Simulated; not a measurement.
Calculated with an electronic-structure code (gas phase, PBE0-D4/def2-TZVP geometries, no zero-point term in ΔE). CBS: MP2 limit from def2 TZ/QZ plus the TZ coupled-cluster correction, frozen cores. This one scheme is used for every species. DFT in def2-TZVPP. For Se outer-core shells are correlated without core-valence functions, which leaves a few kJ/mol of doubt a bond. Scalar relativity is left out up to krypton. One conformer a species, not always the lowest.

Reaction (ligand exchange at the Si–C bond): `SC[SiH2][SeH]` + NH₃ → `N[SiH2][SeH]` + CH₃SH

`SC[SiH2][SeH]`:

```xyz
10

S    -0.140   -0.739   -1.897
C     0.254    0.557   -0.701
Si   -0.551    0.202    0.960
Se   -0.177   -1.918    1.695
H     0.217   -0.061   -3.001
H    -0.145    1.519   -1.038
H     1.334    0.659   -0.573
H    -0.042    1.205    1.931
H    -2.027    0.296    0.850
H     1.277   -1.718    1.772
```

NH₃:

Cartesian coordinates in Å:
```
N -0.275 0.005 0.063
H -0.106 0.269 -0.900
H 0.256 0.643 0.644
H 0.125 -0.917 0.193
```

`N[SiH2][SeH]`:

```xyz
8

N    -0.348   -1.149   -0.634
Si    0.042   -0.082    0.646
Se   -0.214    2.168    0.282
H    -1.272   -1.140   -1.037
H     0.347   -1.352   -1.334
H     1.454   -0.361    0.999
H    -0.881   -0.308    1.784
H     0.872    2.223   -0.706
```

CH₃SH:

Z-matrix (Å, degrees):
```
C
S 1 1.806
H 1 1.089 2 111.5
H 1 1.089 2 111.5 3 -123.8
H 1 1.090 2 106.2 3 118.1
H 2 1.342 1 97.1 3 61.9
```

```tsv
species	ωB97X-V energy (Eh)
`SC[SiH2][SeH]`	-3130.68065
NH₃	-56.56247
`N[SiH2][SeH]`	-2748.61056
CH₃SH	-438.65543
```

Q: Work out ΔE.

A: ΔE = (-2748.61056) + (-438.65543) − (-3130.68065) − (-56.56247) = -0.02287 Eh = -0.62 eV. CCSD(T)/CBS gives -0.59 eV.

Largest T1 diagnostic among the species: 0.010.

In def2-TZVPP, CCSD(T) changes the Hartree–Fock value by +0.21 eV (the triples alone add +0.03 eV) and MP2 changes it by +0.22 eV. Leaving LDA and LC-ωPBE aside and taking each functional with its dispersion term where it has one, the values, not all of them listed here, spread over 0.14 eV, from B2PLYP to revPBE-D4. The D4 term adds +0.09 eV with B3LYP and +0.05 eV with PBE0; it sums over pairs of atoms, weighted by their polarisabilities, and B3LYP, whose exchange is more repulsive, gets the larger term.

B3LYP here is the variant with VWN-RPA as its local correlation; programs differ in this.

Wall-clock times of runs on species here (4 to 10 atoms): revPBE-D4/def2-TZVPP single point (4 runs), 0.3 to 2.4 s each; LC-wPBE/def2-TZVPP single point (4 runs), 0.4 to 3.2 s each; PBE0-D4/def2-TZVPP single point (4 runs), 0.35 to 4.3 s each; wB97X-V/def2-TZVPP single point (4 runs), 0.9 to 10 s each; CCSD(T)/def2-TZVPP single point (4 runs), 1.4 s to 3.1 min each; PBE0-D4/def2-TZVP vibrational analysis (4 runs), 7.5 s to 3.1 min each. They ran on 2 to 4 threads of various AMD EPYC, Arm Neoverse and Intel Xeon processors (where recorded). Some hosts were shared, and the program was a development build.
